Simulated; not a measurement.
**Nudged elastic band run: CH$_{7}$BClN**

input.yaml

```yaml
crystal:
  periodic: [false, false, false]
  atoms:
    - { symbol: B, position_ang: [0.080703, -0.322067, 0.21171] }
    - { symbol: "N", position_ang: [0.067739, -0.151691, 1.612332] }
    - { symbol: H, position_ang: [-0.742864, -0.356296, 2.187392] }
    - { symbol: H, position_ang: [0.913678, 0.005914, 2.15315] }
    - { symbol: C, position_ang: [1.382596, -0.106561, -0.629163] }
    - { symbol: H, position_ang: [1.58695, -0.990247, -1.25761] }
    - { symbol: H, position_ang: [1.228913, 0.727487, -1.336782] }
    - { symbol: H, position_ang: [2.283634, 0.114303, -0.034206] }
    - { symbol: H, position_ang: [-0.975523, -0.609834, -0.306201] }
    - { symbol: Cl, position_ang: [-0.473546, 3.054636, 0.960176] }
    - { symbol: H, position_ang: [-0.298178, 1.796555, 1.274505] }
basis:
  gaussian: { orbitals: def2-SVP }
hamiltonian:
  xc: r2scan
  dispersion: d4
neb:
  order_check: false
  images: 5
  f_tol: 0.05
  max_iterations: 60
  final_atoms:
    - { symbol: B, position_ang: [-0.00963053, 0.60240202, 0.09454104] }
    - { symbol: "N", position_ang: [-0.02929257, 0.13819023, 1.67106663] }
    - { symbol: H, position_ang: [-0.08387041, -0.87918999, 1.76924085] }
    - { symbol: H, position_ang: [0.81912656, 0.46584593, 2.1430437] }
    - { symbol: C, position_ang: [1.31052021, 0.00596668, -0.57795739] }
    - { symbol: H, position_ang: [1.32369533, -1.10004902, -0.58623845] }
    - { symbol: H, position_ang: [1.37291989, 0.32509657, -1.63071993] }
    - { symbol: H, position_ang: [2.23968988, 0.35359542, -0.08973346] }
    - { symbol: H, position_ang: [-1.0748332, 0.2145238, -0.35866412] }
    - { symbol: Cl, position_ang: [0.01426788, 2.47777083, 0.24818684] }
    - { symbol: H, position_ang: [-0.82849104, 0.55804653, 2.15253731] }
  initial_path:
    images:
      - { positions_ang: [[0.080703, -0.322067, 0.21171], [0.067739, -0.151691, 1.612332], [-0.742864, -0.356296, 2.187392], [0.913678, 0.005914, 2.15315], [1.382596, -0.106561, -0.629163], [1.58695, -0.990247, -1.25761], [1.228913, 0.727487, -1.336782], [2.283634, 0.114303, -0.034206], [-0.975523, -0.609834, -0.306201], [-0.473546, 3.054636, 0.960176], [-0.298178, 1.796555, 1.274505]] }
      - { positions_ang: [[0.05351053, -0.21399574, 0.14097893], [0.04276515, -0.09808043, 1.70805249], [-0.7912852, -0.32187505, 2.2674414], [0.89919974, 0.09568148, 2.24591123], [1.38417321, -0.07507972, -0.68471918], [1.62760685, -1.0140294, -1.15877424], [1.23868671, 0.64945124, -1.48303231], [2.24220107, 0.25015291, -0.0906129], [-0.99346827, -0.40376438, -0.40377671], [-0.4012645, 2.71598388, 0.8642104], [-0.24802329, 1.5777542, 1.42962388]] }
      - { positions_ang: [[0.02631806, -0.10592448, 0.07024787], [0.0177913, -0.04446986, 1.80377297], [-0.8397064, -0.2874541, 2.34749081], [0.88472149, 0.18544897, 2.33867245], [1.38575042, -0.04359843, -0.74027536], [1.66826369, -1.0378118, -1.05993848], [1.24846041, 0.57141548, -1.62928261], [2.20076813, 0.38600282, -0.14701979], [-1.01141353, -0.19769476, -0.50135241], [-0.328983, 2.37733177, 0.7682448], [-0.19786859, 1.3589534, 1.58474277]] }
      - { positions_ang: [[-0.00087441, 0.00214679, -0.0004832], [-0.00718254, 0.00914071, 1.89949346], [-0.88812759, -0.25303314, 2.42754021], [0.87024323, 0.27521645, 2.43143368], [1.38732764, -0.01211715, -0.79583154], [1.70892054, -1.0615942, -0.96110272], [1.25823412, 0.49337972, -1.77553292], [2.1593352, 0.52185272, -0.20342669], [-1.0293588, 0.00837486, -0.59892812], [-0.2567015, 2.03867965, 0.67227919], [-0.14771388, 1.1401526, 1.73986165]] }
      - { positions_ang: [[-0.00379312, 0.20223186, 0.03119155], [-0.01455255, 0.05215722, 1.82335118], [-0.62004187, -0.46175209, 2.20810709], [0.85320434, 0.33875961, 2.33530369], [1.36172516, -0.00608921, -0.72320682], [1.58051214, -1.07441247, -0.83614796], [1.29646271, 0.43728534, -1.72726192], [2.18612009, 0.46576695, -0.16552895], [-1.04451693, 0.07709117, -0.51884012], [-0.16637837, 2.18504338, 0.53091507], [-0.3746396, 0.94611724, 1.8774202]] }
      - { positions_ang: [[-0.00671182, 0.40231694, 0.06286629], [-0.02192256, 0.09517372, 1.7472089], [-0.35195614, -0.67047104, 1.98867397], [0.83616545, 0.40230277, 2.2391737], [1.33612268, -6.126e-05, -0.65058211], [1.45210373, -1.08723074, -0.71119321], [1.3346913, 0.38119096, -1.67899093], [2.21290499, 0.40968119, -0.1276312], [-1.05967506, 0.14580748, -0.43875212], [-0.07605524, 2.33140711, 0.38955096], [-0.60156532, 0.75208189, 2.01497876]] }
      - { positions_ang: [[-0.00963053, 0.60240202, 0.09454104], [-0.02929257, 0.13819023, 1.67106663], [-0.08387041, -0.87918999, 1.76924085], [0.81912656, 0.46584593, 2.1430437], [1.31052021, 0.00596668, -0.57795739], [1.32369533, -1.10004902, -0.58623845], [1.37291989, 0.32509657, -1.63071993], [2.23968988, 0.35359542, -0.08973346], [-1.0748332, 0.2145238, -0.35866412], [0.01426788, 2.47777083, 0.24818684], [-0.82849104, 0.55804653, 2.15253731]] }
```

Command:

```bash
$ dft run input.yaml --threads 4 --pin off --max-ram 5120MiB --backend cpu --events-out ev --progress --plain --runs-dir out
```

Output, in part (warnings, iteration lines, the closing report on the highest movable image, with atoms numbered from 0):

```
NEB end point (image 0): max|allowed force component| = 2.005e-2 eV/Å (the criterion of neb.relax_end_points is 1.000e-2)
NEB end point (image 6): max|allowed force component| = 4.337e-3 eV/Å (the criterion of neb.relax_end_points is 1.000e-2)
NEB iter   1: max|band force component| = 9.383e0 eV/Å  barrier→ = 2.8130 eV  barrier← = 3.4054 eV  Δτ_max = 0.1999 Å  (191 SCF iters)
NEB iter   2: max|band force component| = 3.615e0 eV/Å  barrier→ = 1.7964 eV  barrier← = 2.3888 eV  Δτ_max = 0.2000 Å  (147 SCF iters)
NEB iter   3: max|band force component| = 1.979e0 eV/Å  barrier→ = 0.7162 eV  barrier← = 1.3086 eV  Δτ_max = 0.2000 Å  (150 SCF iters)
NEB iter   4: max|band force component| = 2.379e0 eV/Å  barrier→ = 0.3717 eV  barrier← = 0.9641 eV  Δτ_max = 0.0992 Å  (155 SCF iters)
NEB iter   5: max|band force component| = 7.345e-1 eV/Å  barrier→ = 0.2956 eV  barrier← = 0.8881 eV  Δτ_max = 0.1039 Å  (144 SCF iters)
NEB iter   6: max|band force component| = 5.178e-1 eV/Å  barrier→ = 0.2499 eV  barrier← = 0.8423 eV  CI = image 2  Δτ_max = 0.1969 Å  (147 SCF iters)
NEB iter   7: max|band force component| = 7.135e-1 eV/Å  barrier→ = 0.4353 eV  barrier← = 1.0277 eV  CI = image 2  Δτ_max = 0.1005 Å  (150 SCF iters)
NEB iter   8: max|band force component| = 7.441e-1 eV/Å  barrier→ = 0.4792 eV  barrier← = 1.0716 eV  CI = image 2  Δτ_max = 0.0500 Å  (143 SCF iters)
NEB iter   9: max|band force component| = 9.028e-1 eV/Å  barrier→ = 0.4825 eV  barrier← = 1.0749 eV  CI = image 2  Δτ_max = 0.0250 Å  (145 SCF iters)
NEB iter  10: max|band force component| = 1.438e-1 eV/Å  barrier→ = 0.4809 eV  barrier← = 1.0733 eV  CI = image 2  Δτ_max = 0.0382 Å  (146 SCF iters)
NEB iter  11: max|band force component| = 7.689e-2 eV/Å  barrier→ = 0.4798 eV  barrier← = 1.0722 eV  CI = image 2  Δτ_max = 0.0075 Å  (147 SCF iters)
NEB iter  12: max|band force component| = 3.747e-2 eV/Å  barrier→ = 0.4798 eV  barrier← = 1.0722 eV  CI = image 2  Δτ_max = 0.0000 Å  (276 SCF iters)
Total energy: -15831.99543468 eV, -581.8151009124 hartree
Atom 0 at    -0.004264     0.058245     0.159672 Å, force     0.002534    -0.038031     0.011400 eV/Å
Atom 1 at     0.046291     0.044842     1.667033 Å, force    -0.008107     0.017780     0.004753 eV/Å
Atom 2 at    -0.726325    -0.386688     2.170522 Å, force     0.004674     0.000200    -0.002453 eV/Å
Atom 3 at     0.942271    -0.151960     2.111627 Å, force    -0.003165     0.004092    -0.002102 eV/Å
Atom 4 at     1.341294     0.015606    -0.625657 Å, force     0.012182     0.004936    -0.001224 eV/Å
Atom 5 at     1.619917    -1.047707    -0.765791 Å, force    -0.006837     0.004837    -0.001252 eV/Å
Atom 6 at     1.252074     0.453060    -1.630141 Å, force    -0.001425     0.003522    -0.004660 eV/Å
Atom 7 at     2.173713     0.510481    -0.100585 Å, force     0.002814     0.001967    -0.000263 eV/Å
Atom 8 at    -1.077884    -0.206902    -0.314914 Å, force    -0.006321     0.016833    -0.005446 eV/Å
Atom 9 at    -0.367949     2.553055     0.614173 Å, force     0.002580    -0.017395     0.001551 eV/Å
Atom 10 at    -0.145036     1.320168     1.549364 Å, force     0.001071     0.001259    -0.000304 eV/Å
Dipole moment:     0.248961    -0.878916     0.525341 e Å
```

It converged. A vibrational analysis at the climbing image gives one clearly imaginary mode, 853i cm⁻¹: a first-order saddle point. The orbitals stay closed-shell, which can raise the energy where a bond breaks towards radicals; this wasn't checked here.

Final band (atoms are numbered from 1 in the order of the input):

| image | path coordinate (Å) | energy (eV) | Cl10–H11 (Å) | B1–Cl10 (Å) | N2–H11 (Å) |
| --- | --- | --- | --- | --- | --- |
| 0 | 0.00 | 0.00 | 1.31 | 3.50 | 2.01 |
| 1 | 0.74 | 0.04 | 1.32 | 3.19 | 1.90 |
| 2 | 1.48 | 0.48 | 1.56 | 2.56 | 1.29 |
| 3 | 2.09 | -0.21 | 1.99 | 2.05 | 1.05 |
| 4 | 2.69 | -0.51 | 2.49 | 1.89 | 1.02 |
| 5 | 3.30 | -0.56 | 2.64 | 1.88 | 1.02 |
| 6 | 3.91 | -0.59 | 2.83 | 1.88 | 1.02 |

Run time: 98 s on 4 threads of Arm Neoverse V1 (shared host), peak memory 0.16 GiB.
